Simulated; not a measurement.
A made-up structure of C2H2AlO, doublet:

C1  (1.876, -0.188, 0.506)
C2  (0.751, 0.048, 0.156)
O3  (-0.438, 0.322, -0.223)
Al4  (-2.001, -0.406, -0.311)
H5  (2.873, -0.389, 0.812)
H6  (-0.837, 0.832, 0.500)
(Å)

It is relaxed with PBE-D4/def2-SVP and then PBE0-D4/def2-TZVP. Atoms count as bonded within 1.22 times the sum of their covalent radii (H–H: 0.88 Å). The end point is not checked to be a true minimum.

(1) Does its bonding change? (A judgement: the text doesn't fix the answer.)

Answers

(1) The calculation gives: Yes. Formed: C1–Al4, C2–Al4; broken: O3–Al4.

Where it ends: The first stage lowers the energy by 3.06 eV in 38 steps. It ends as C₂H₂AlO ([OH][C]1[CH][Al]1):
| atom | x (Å) | y (Å) | z (Å) |
| --- | --- | --- | --- |
| C1 | 1.0714 | -0.8068 | 0.4548 |
| C2 | 0.0651 | 0.0890 | 0.1914 |
| O3 | 0.1989 | 1.4084 | 0.0207 |
| Al4 | -0.5742 | -1.6774 | 0.3579 |
| H5 | 2.1303 | -0.5837 | 0.5654 |
| H6 | -0.6677 | 1.7891 | -0.1503 |

Labels in which every atom is bracketed show which atoms are joined, not bond orders.

For scale, one of the runs: PBE0-D4/def2-TZVP relaxation, 142 basis functions, launched by `dft run in.yaml --threads 2 --pin off --events-out ev --progress --plain --max-ram 4352MiB`. Hardware: 2 CPU threads of an Intel Xeon Platinum 8375C, shared host. Wall time about 30 s.
